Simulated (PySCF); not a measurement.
C3H9BO3, charge +1, doublet (typed; the unrestricted solution is spin-contaminated), at a GFN2-xTB geometry (a state made from the parent by changing its charge; the spin is typed, not shown lowest).

The PySCF input:
```python
from pyscf import gto, scf

mol = gto.M(
    atom='''
B     0.00567934   -0.00429445    0.00143635
O     0.81387960    0.96705062    0.51017150
C     0.83120986    2.30819714    0.14169848
H     0.66266147    2.91315135    1.04456416
H     1.84844245    2.55815838   -0.19393716
H     0.09777583    2.54491792   -0.62957265
O     0.10173792   -1.28178914    0.46415876
C     0.97107655   -1.74423266    1.44674937
H     0.37109627   -2.20133857    2.24727767
H     1.56503160   -2.56514410    1.01911883
H     1.61702603   -0.96049626    1.84334560
O    -0.89861146    0.30188995   -0.97023060
C    -1.78464909   -0.57682729   -1.58448765
H    -1.70271370   -1.59547004   -1.20438019
H    -2.80373653   -0.18643051   -1.44793124
H    -1.60112840   -0.54629458   -2.66856327
''',
    basis='sto-3g',
    charge=1,
    spin=1,
    verbose=5,
)

mf = scf.UHF(mol)
mf.kernel()
```

What is the computed total energy (HF/STO-3G run with PySCF)?

-363.2640 Eh

What Mulliken (on the basis functions themselves) charges in atom order does HF/STO-3G give?

B1 0.60, O2 -0.12, C3 -0.06, H4 0.15, H5 0.15, H6 0.12, O7 -0.33, C8 -0.04, H9 0.10, H10 0.10, H11 0.08, O12 -0.12, C13 -0.05, H14 0.14, H15 0.15, H16 0.15

What HOMO energy does HF/STO-3G give?

-12.92 eV

Predict the <S^2> from HF/STO-3G.

0.897

These values belong to the state on which the SCF converged, which isn't shown to be the lowest.
